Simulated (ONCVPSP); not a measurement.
ytterbium: ONCV pseudisation with PBE, scalar-relativistic reference atom.

Input for ONCVPSP 4.0.1:

```
# ATOM AND REFERENCE CONFIGURATION
# atsym  z   nc   nv     iexc    psfile
  Yb 70.00    9    4        4      upf
#
#   n    l    f
    1    0    2.00
    2    0    2.00
    2    1    6.00
    3    0    2.00
    3    1    6.00
    3    2   10.00
    4    0    2.00
    4    1    6.00
    4    2   10.00
    4    3   14.00
    5    0    2.00
    5    1    6.00
    6    0    0.50
#
# PSEUDOPOTENTIAL AND OPTIMIZATION
# lmax
    3
#
#   l,   rc,      ep,       ncon, nbas, qcut
    0    2.15    0.00    3    6    7.20
    1    2.00    0.00    5    9    6.00
    2    2.00    0.13    3    6    4.40
    3    1.15    0.00    4    9   16.70
#
# LOCAL POTENTIAL
# lloc, lpopt,  rc(5),   dvloc0
    4    1    1.00    0.00
#
# VANDERBILT-KLEINMAN-BYLANDER PROJECTORs
# l, nproj, debl
    0    2    2.40
    1    2    2.40
    2    2    1.60
    3    2    1.50
#
# MODEL CORE CHARGE
# icmod, fcfact, rcfact
    1    0.45    0.00
#
# LOG DERIVATIVE ANALYSIS
# epsh1, epsh2, depsh
   -4.00    5.00    0.02
#
# OUTPUT GRID
# rlmax, drl
    6.00    0.01
#
# TEST CONFIGURATIONS
# ncnf
    4
# nvcnf
#   n    l    f
    4
    4    3   14.00
    5    0    2.00
    5    1    6.00
    6    0    2.00
#
    4
    4    3   14.00
    5    0    2.00
    5    1    6.00
    6    0    1.00
#
    4
    4    3   14.00
    5    0    2.00
    5    1    6.00
    6    0    0.00
#
    5
    4    3   14.00
    5    0    2.00
    5    1    6.00
    6    0    0.00
    6    1    2.00
#
```

Command:

```bash
oncvpsp.x < Yb.dat > Yb.out
```

Output (shortened: citation, most of the input echo, consistency checks and plot data are left out):

```
[... start of the log left out ...]
   3   2       -0.360559       -0.351408     46.16

   4   3       -0.498243       -0.494848    369.79

 Testing for highly-localized positive-energy ghosts
       l    <radius>/rc     E Basis Diag.   E Cutoff

       0        0.977625        0.950547     27.90  WARNING - GHOST(+)

       0        0.958270        1.043859     27.90  WARNING - GHOST(+)

Test configuration 0

   n   l     f        eae           eps        diff
   1   0  2.0000-2251.13195965
   2   0  2.0000 -381.71515704
   2   1  6.0000 -336.43203329
   3   0  2.0000  -86.33564451
   3   1  6.0000  -72.68782949
   3   2 10.0000  -56.08480690
   4   0  2.0000  -17.29497216
   4   1  6.0000  -12.81670780
   4   2 10.0000   -6.92556029
   4   3 14.0000   -0.49824764   -0.49824348    4.15D-06
   5   0  2.0000   -2.41061239   -2.41061190    4.87D-07
   5   1  6.0000   -1.39865712   -1.39865872   -1.60D-06
   6   0  0.5000   -0.44926345   -0.44926152    1.93D-06

    Total energies and differences
      AE_ref= -1.40593676D+04  AE_tst= -1.40593676D+04  dif=  0.00D+00
      PS_ref= -2.39573369D+02  PS_tst= -2.39573369D+02  dif=  2.04D-09
      PSP excitation error= -2.04D-09

Test configuration 1

sratom123: lschfb convergence ERROR n,l,iter=   4   3   2
```

The run stopped because the all-electron bound-state solver failed for one shell.

The run took about 2.6 s on one core of a shared server CPU.
